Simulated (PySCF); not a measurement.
Vertical excitations of a molecule C₄H₁₀N, multiplicity 2 from TDA-PBE/def2-SVPD run with PySCF 2.14.0, as energy in eV (oscillator strength): 3.62 (0.048), 4.38 (0.020), 5.40 (0.000), 5.49 (0.001), 5.61 (0.006), 5.66 (0.001), 5.82 (0.013), 5.93 (0.035), 6.12 (0.000), 6.18 (0.006). Coordinates come from a B3LYP-D3(BJ)/def2-SVP optimisation. Other conformers were not sampled.

Question: Which structure fits?
A. [CH2]C(C)(C)N
B. [CH2]CNCC
C. CC[N]CC
D. CC(C)(C)[NH]

Answer: A, [CH2]C(C)(C)N
